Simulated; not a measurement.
CHO, charge +1, singlet, at a GFN2-xTB geometry (a state made from the parent by changing its charge); the program with CASSCF(4,4)/STO-3G.

The program was given this input:
Input:
```yaml
crystal:
  periodic: [false, false, false]
  atoms:
    - {symbol: C, position_ang: [-0.00000000, -0.00000000, -0.50845958]}
    - {symbol: O, position_ang: [0.00000000, 0.00000000, 0.58212613]}
    - {symbol: H, position_ang: [-0.00000000, -0.00000000, -1.60625158]}
basis:
  gaussian:
    orbitals: STO-3G
hamiltonian:
  xc: hf
total_charge: 1
magnetization: {spin_polarized: false}
correlation: {active_space: {window: {electrons: 4, orbitals: 4}}}
```

Q: Write the output that the program gives for this input, abridged.

A: 
```
Functional definition: HF
149 factors; integrals over basis functions are off by at most 2.6e-5 eV
mean field evaluation 1: about -3029.1099 eV, gradient 4.1e1 eV
mean field evaluation 2: about -3029.1143 eV, gradient 4.1e1 eV
mean field evaluation 4: about -3033.9809 eV, gradient 2.0e0 eV
mean field evaluation 8: about -3033.9906 eV, gradient 5.7e-2 eV
mean field -3033.99064164 eV, -111.4970995675 hartree, gradient 7.9e-7 eV, S^2 0.000000; 0 other end points of the search recorded, 0 dependent functions left out
reference -3033.99064164 eV, -111.4970995675 hartree; 7, 7 occupied and 4, 4 virtual orbitals, 149 factors
state -3036.52504247 eV, -111.5902370801 hartree
Total energy: -3036.52504247 eV, -111.5902370801 hartree
```
